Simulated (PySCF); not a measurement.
## Stretching AtF

Set-up: basis At def2-SVP with ECP60, F def2-SVP; scalar-relativistic core potentials; PySCF 2.14. Energies in eV from At + F in their ground configurations at the same level. State: ¹Σ⁺ (singlet), closed shell.

Curves on a restricted Hartree–Fock reference rise too fast on stretching and do not dissociate correctly.

| R (Å) | RHF-SCS-MP2 |
| --- | --- |
| 1.759 | -0.761 |
| 1.841 | -1.593 |
| 1.922 | -2.047 |
| 1.984 | -2.210 |
| 2.045 | -2.263 |
| 2.106 | -2.233 |
| 2.188 | -2.103 |
| 2.290 | -1.848 |
| 2.413 | -1.476 |
| 2.577 | -0.956 |

Task: Put a parabola through the three lowest points of the RHF-SCS-MP2 curve and estimate Re, k and ωe (reduced mass 17.42 u; 1 eV/Å² = 0.16022 mdyn/Å; ωe = 1302.8·√(k/μ) cm⁻¹).

Result: Through R = 1.984, 2.045, 2.106 Å the second-order coefficient is 11.2 eV/Å², so Re ≈ 2.053 Å, k ≈ 3.57 mdyn/Å and ωe ≈ 590 cm⁻¹. A polynomial fit of higher order to the unrounded RHF-SCS-MP2 energies gives Re = 2.050 Å, k = 3.39 mdyn/Å, ωe = 574 cm⁻¹; anharmonicity and rounding make the difference.

The higher-order fit for each curve: RHF-SCS-MP2: Re = 2.050 Å, ωe = 574 cm⁻¹, De = 2.26 eV.

Correlated steps freeze 5 core orbitals. Correlated levels converge slowly with the basis: in double zeta they bind strong bonds too weakly, by up to about 1 eV, and carry superposition errors of some tenths. These are scalar-relativistic numbers at best; spin–orbit coupling would shift them, the dissociation energy most. Where the molecule has an RHF reference, its open-shell atoms are computed with UHF.
